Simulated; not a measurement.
The numbers below are computed, except where a source is named.
All-electron atom: Cf in [Rn] 5f10 7s2. Code: a radial shooting solver on a logarithmic mesh with Libxc functionals. Model: scalar-relativistic Kohn-Sham, LDA (Slater exchange, Perdew-Wang correlation), spin-polarised, spherical densities, finite nucleus; open shells are filled with parallel spins first (spin-orbit coupling, left out, can overturn this in heavy ions); Fermi nuclear charge, rms radius 5.84 fm (estimated from 0.836 A^(1/3) + 0.57 fm).

Unscreened Slater integrals over Kohn-Sham orbitals (eV). They are taken over the spin-up orbitals.

integral     value
F0(7s,7s)   6.3751
F0(7s,5f)   8.1503
G3(7s,5f)  0.43006
F0(7s,6p)   7.9366
G1(7s,6p)  0.75221
F0(5f,5f)   21.085
F2(5f,5f)   10.277
F4(5f,5f)   6.6582
F6(5f,5f)   4.8714
F0(5f,6p)   16.740
F2(5f,6p)   7.3040
G2(5f,6p)   4.8669
G4(5f,6p)   3.5532
F0(6p,6p)   14.847
F2(6p,6p)   8.0636

Derived for the open shells (J is the average intra-shell exchange parameter used in DFT+U). 5f: F4/F2 = 0.648, F6/F2 = 0.474, J = (286 F2 + 195 F4 + 250 F6)/6435 = 0.8478 eV.

Timing: the calculation behind this took 2.1 s of wall time on one thread (processor not recorded).
